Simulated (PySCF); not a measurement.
B(Cl)2(Et), C₂H₅BCl₂, SMILES CCB(Cl)Cl (PBE0/def2-SVP optimised geometry):

```
10

B     -1.214    -0.220     0.000
Cl    -2.154     1.262     0.000
Cl    -2.096    -1.741     0.004
C      0.349    -0.220     0.000
C      1.061     1.125    -0.026
H      0.659    -0.854    -0.853
H      0.654    -0.815     0.882
H      0.789     1.741     0.844
H      0.795     1.704    -0.924
H      2.154     1.002    -0.020
```

Method: PBE0/def2-TZVP run with PySCF 2.14.0.

### Question
What are the frontier orbital energies and the dipole moment?

### Answer
HOMO-2 -9.38 eV, HOMO-1 -8.96 eV, HOMO -8.88 eV, LUMO -1.19 eV, LUMO+1 0.79 eV; dipole moment 1.50 D.

On the same geometry PySCF with PBE/def2-TZVP gives HOMO-2 -8.00 eV, HOMO-1 -7.54 eV, HOMO -7.47 eV, LUMO -2.15 eV, LUMO+1 0.04 eV; dipole moment 1.41 D.

Meta-Löwdin charges at PBE0/def2-TZVP: B1 0.16, Cl2 -0.06, Cl3 -0.07, C4 -0.32, C5 -0.33, H6 0.14, H7 0.14, H8 0.12, H9 0.12, H10 0.12.
